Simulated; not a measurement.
Species: the osmium ion Os2+. Configuration: [Xe] 4f14 5d6. All-electron calculation, scalar-relativistic Kohn-Sham, PBEsol, spin-unpolarised, spherical densities, finite nucleus; Fermi nuclear charge, rms radius 5.4126 fm. Program: a radial shooting solver on a logarithmic mesh with Libxc functionals.

X-ray form factor f0, the Fourier transform of the density (f0(0) = 74):

| sin(theta)/lambda (1/angstrom) | f0 (electrons) |
|---|---|
| 0.05 | 73.232 |
| 0.1 | 71.097 |
| 0.15 | 68.005 |
| 0.2 | 64.418 |
| 0.25 | 60.701 |
| 0.3 | 57.082 |
| 0.4 | 50.522 |
| 0.5 | 44.964 |
| 0.6 | 40.252 |
| 0.8 | 32.619 |
| 1 | 26.720 |
| 1.25 | 21.408 |
| 1.5 | 17.985 |
| 2 | 14.172 |

Time and hardware: the calculation behind this took 0.17 s on one thread (processor not recorded).
